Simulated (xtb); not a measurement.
H$_{6}$NSi$_{2}$, charge -1, singlet, at a GFN2-xTB geometry (a state made from the parent by changing its charge).

Here is a job for xtb.
```
$ xtb mol.xyz --gfn 0 --chrg -1 --alpb cs2 --json

# file mol.xyz
9

Si     1.53872972    -0.17008738     0.14129565
N     -0.00530870    -0.21121775    -0.48263401
Si    -1.53718298     0.23162761    -0.00067579
H      2.46243016    -0.79758725    -0.84774160
H      2.15455510     1.17085418     0.42492923
H      1.81545618    -0.90256635     1.42366662
H     -2.13681352    -0.46496800     1.18802558
H     -2.48402404    -0.06157075    -1.11544034
H     -1.79609733     1.67279906     0.33632047
```

Question: What does this run give for the total energy, partial charges in atom order, HOMO-LUMO gap?

Answer: 
```
Quantity                                                                                                          Value
-----------------------------  ----------------------------------------------------------------------------------------
total energy                                                                                              -11.525687 Ha
partial charges in atom order  Si1 0.70, N2 -1.20, Si3 0.70, H4 -0.19, H5 -0.21, H6 -0.21, H7 -0.21, H8 -0.19, H9 -0.21
HOMO-LUMO gap                                                                                                   5.86 eV
```
